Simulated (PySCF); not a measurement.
## What settings do to a single point of Sm(CN)2

The sound run of Sm(CN)2 (singlet in the valence; each metal's 4f electrons, 6 of them, lie in its core potential, out of spins and levels) uses PySCF 2.14.0, RKS TPSS, Sm lcecp-0-SVP with ECP52, C def2-SVP, N def2-SVP; non-relativistic Hamiltonian with scalar-relativistic core potentials where named; density fitting; no spin-orbit coupling, grid (50, 194), threshold 1e-8 Eh and 55 cycles, at the relaxed geometry:

```xyz
5

Sm    0.8818    0.0782    0.0000
C    -0.1871   -0.0166    2.3039
N    -0.4653   -0.0413    3.4491
C    -0.1871   -0.0166   -2.3039
N    -0.4653   -0.0413   -3.4491
```

There Sm1 has a Mulliken charge of 0.98 e and the dipole about the centre of mass is 7.62 D. Each run below changes one thing and starts from free metal ions and neutral atoms unless it says otherwise; with 55 cycles, smearing, a level shift and second-order steps follow where DIIS fails, and their cycles count. Energy shifts count from the sound run. On f atoms grids over 110 angular points are at least (60, 302).

```
        change        outcome  cycles  energy shift (eV)  largest force component (eV/Å)  charge on Sm1 (e)  dipole about the centre of mass (D)
grid (99, 590)      converged      12            -0.0046                            0.00               0.98                                 7.62
 cycle limit 5  not converged       5                  –                               –                  –                                    –
```

(1) One further run converged with energy shift (eV) 0.86, largest force component (eV/Å) 9.62, charge on Sm1 (e) 0.87, dipole about the centre of mass (D) 6.97. Which change was it?
A. N5 put 0.5 Å from Sm1, limit 84 cycles
B. all coordinates × 0.94
C. threshold 1e-05

(2) And the other changes listed?

Forces carry noise of the integration grid, about 0.01 to 0.03 eV/Å.

No frequency check is given that shows the relaxed geometry to be a minimum. An lcecp potential fixes the number of 4f electrons, so in runs with it no electron can move into or out of that shell.

## Answers

(1) B.

(2) 
```
                                change        outcome  cycles  energy shift (eV)  largest force component (eV/Å)  charge on Sm1 (e)  dipole about the centre of mass (D)
N5 put 0.5 Å from Sm1, limit 84 cycles  not converged      84                  –                               –                  –                                    –
                       threshold 1e-05      converged      10             0.0001                            0.00               0.98                                 7.63
```

Cost: 7 timed runs behind this (inputs of 5 atoms; 2 unconverged or failed) lasted 1.5 s to 1.8 min of wall time each (median 12 s), on 2 threads of Arm Neoverse V1. The hosts were shared, so the times are rough.
